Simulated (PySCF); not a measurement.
## Finite-field polarisability of Sc⁺ (scandium, charge +1)

[Ar] 3d1 4s1, high-spin 3D determinant. All numbers are calculated (PySCF 2.14, the non-relativistic Hamiltonian (point nucleus), in dyall-av2z (16s12p7d2f, 101 functions)). Frozen: [Ar]. Energy changes in a uniform field (μhartree):

```json
{"axis": "x", "F (au)": "0.0016", "HF": "-98.136", "MP2": "-97.168", "CCSD": "-98.083", "CCSD(T)": "-98.083"}
{"axis": "x", "F (au)": "0.0032", "HF": "-392.599", "MP2": "-388.750", "CCSD": "-392.457", "CCSD(T)": "-392.457"}
{"axis": "z", "F (au)": "0.0016", "HF": "-104.005", "MP2": "-100.925", "CCSD": "-99.283", "CCSD(T)": "-99.283"}
{"axis": "z", "F (au)": "0.0032", "HF": "-416.181", "MP2": "-403.957", "CCSD": "-397.538", "CCSD(T)": "-397.538"}
```

By symmetry the remaining axis equals x.

(1) Derive α along x at CCSD(T) from the two fields.

(2) And the mean polarisability at each level?

A double-zeta set is small for polarisabilities.

## Answers

(1) With ΔE = −αF²/2 − γF⁴/24, α = −(16 ΔE(F) − ΔE(2F))/(6F²) = 76.62 bohr³.

(2) The components xx, yy, zz at CCSD(T) are 76.62, 76.62, 77.54, the third axis being equal by symmetry to one of the two computed. Means: HF 78.19, MP2 76.88, CCSD 76.93, CCSD(T) 76.93 bohr³.
